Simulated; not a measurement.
Candidate structures and what became of them. C5H10. Multiplicity 1 throughout.

Level of theory: PBE0-D3(BJ)/def2-TZVP, restricted.

|  | start | first stationary point | final structure | point group | ΔE (kcal/mol) |
|---|---|---|---|---|---|
| A | C/C=C\CC | minimum | same bonds | C1 | 1.3 |
| B | C=C(C)CC | minimum | same bonds | C1 | 0.0 |
| C | C=CCCC | minimum | same bonds | C1 | 3.2 |
| D | [CH]C(C)(C)C | first-order saddle (Cs; mode on H/C) | CC1(C)CC1 | C2v | 2.8 |
| E | C=CC(C)C | first-order saddle (Cs; mode on H; against the end: another conformation, C–C–C–C torsions 62° against 2/124°) | same bonds | C1 | 2.6 |

A symmetric start tends to keep its symmetry and may stop on a saddle point; such points were followed down their imaginary modes. ΔE is the electronic energy of the final structure above the lowest one found. Bonds are judged by distance (1.2 times the sum of covalent radii, 1.32 for bridging hydrogen, 1.5 where pieces are held stiffly; atoms across a flat four-ring of two O, N, S or halogen bridges, and doubly bridged s-block atoms, are not joined). An optimiser finds the nearest stationary point, so a lower structure may exist. Each isomer stands in the conformation that its start led to.
